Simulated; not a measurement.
A geometry optimisation was started from the structure below. [ZnH3]−, start shape: pyramidal, angles summing to 284°.

```xyz
4

Zn     0.0000     0.0000     0.6204
H      1.3237     0.0000    -0.2068
H     -0.6618     1.1464    -0.2068
H     -0.6618    -1.1464    -0.2068
```
Charge -1, spin multiplicity 1.

Method: frozen-core CCSD(T)/def2-TZVPD, restricted.

After 6 energy evaluations the energy has fallen by 45.5 kcal/mol and the intended bonds are there, in a shape that is trigonal planar. The end point (D3h): minimum.

Final geometry:
Distances (Å): Zn1–H2 1.652, Zn1–H3 1.652, Zn1–H4 1.652; angles (°): H2–Zn1–H3 120.0, H2–Zn1–H4 120.0, H3–Zn1–H4 120.0.

Frozen core orbitals: 5, fewer than the noble-gas cores hold. Bonds are judged by distance (1.2 times the sum of covalent radii, 1.32 for bridging hydrogen, 1.5 where pieces are held stiffly; atoms across a flat four-ring of two O, N, S or halogen bridges, and doubly bridged s-block atoms, are not joined).
